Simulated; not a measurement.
Relaxation path of Al3Si (start arrangement: tetrahedron, atoms in the order Al-Al-Al-Si). Method: PBE-D3(BJ)/def2-TZVP, unrestricted.

```xyz
4

Al     0.0000     0.0000     1.4751
Al     1.4019     0.0000    -0.4917
Al    -0.7009     1.2140    -0.4917
Si    -0.7009    -1.2140    -0.4917
```
Charge 0, spin multiplicity 2.

Energy above the end point at the optimiser's evaluations (trial steps that it rejected included):

```
evaluation | kcal/mol
        1 | ############################## 27.89
        2 | ##################### 19.08
        3 | ################ 14.54
        4 | ############ 11.43
        5 | ###### 5.89
        6 | ### 2.33
        7 | # 0.51
        8 |  0.09
        9 |  0.03
       10 |  0.00
       11 |  0.00
       12 |  0.00
```

Distances along the way (Å):

```json
[
 {"evaluation": "1", "Al1–Al2": "2.42", "Al2–Al3": "2.43"},
 {"evaluation": "3", "Al1–Al2": "2.81", "Al2–Al3": "2.77"},
 {"evaluation": "5", "Al1–Al2": "3.28", "Al2–Al3": "3.22"},
 {"evaluation": "7", "Al1–Al2": "3.82", "Al2–Al3": "3.77"},
 {"evaluation": "9", "Al1–Al2": "3.97", "Al2–Al3": "3.94"},
 {"evaluation": "12", "Al1–Al2": "4.02", "Al2–Al3": "4.02"}
]
```

Outcome: the atoms rearrange to a network that is three-dimensional, 4 bonds (1 Al with 1 neighbour, 2 Al with 2 neighbours, 1 Si with 3 neighbours); minimum (Cs). The multiplicity was held at 2; other spin states were not compared, and one may lie lower. Another start of this set ends 7.98 kcal/mol lower at this level (planar, 5 bonds (2 Al with 2 neighbours, 1 Al with 3 neighbours, 1 Si with 3 neighbours); C2v). <S²> = 0.84.
